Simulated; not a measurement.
Reactions of CH$_{7}$BGeOSi, SMILES `B[SiH]([GeH3])C=O`.

Calculated with an electronic-structure code (gas phase, PBE0-D4/def2-TZVP geometries, no zero-point term in ΔE). CCSD(T)/CBS adds triple-zeta CCSD(T) − MP2 to the extrapolated MP2 energy (def2 sets, frozen cores). This one scheme is used for every species. For Ge outer-core shells are correlated without core-valence functions, which leaves a few kJ/mol of doubt a bond. Scalar relativity is left out up to krypton. Each species was taken in one conformer, which may not be the lowest.

Question: Order these by ΔE at CCSD(T)/CBS, lowest first. (An estimate is asked.)
A. `B[SiH]([GeH3])C=O` + NH₃ → `NC=O` + `B[SiH2][GeH3]`
B. `B[SiH]([GeH3])C=O` + H₂ → `B[SiH2]C=O` + GeH₄
C. `B[SiH]([GeH3])C=O` → `OB1C[SiH]1[GeH3]`
D. `B[SiH]([GeH3])C=O` → `B[SiH2]C=O` + `[GeH2]`
E. `B[SiH]([GeH3])C=O` → `CB1O[SiH]1[GeH3]`
F. `B[SiH]([GeH3])C=O` + H₂O → `B[SiH](O)C=O` + GeH₄
G. `B[SiH]([GeH3])C=O` + `CO[SiH2]S` → `CO[SiH2][S][GeH3]` + `B[SiH2]C=O`
H. `B[SiH]([GeH3])C=O` + `CCS` → `CCSC=O` + `B[SiH2][GeH3]`

Answer: E (-2.84 eV), C (-1.80 eV), F (-0.63 eV), A (-0.54 eV), H (-0.42 eV), G (-0.24 eV), B (+0.12 eV), D (+2.08 eV).

Largest T1 diagnostic: 0.016, for `B[SiH2]C=O`.

Wall-clock times of runs on species here: PBE0-D4/def2-TZVP relaxation (16 runs), 0.15 s to 1.8 min each. They ran on 2 to 4 threads of various AMD EPYC, Arm Neoverse and Intel Xeon processors (where recorded), plus one NVIDIA H100 GPU for 2 of the runs. Some shared hosts and GPUs; development build.
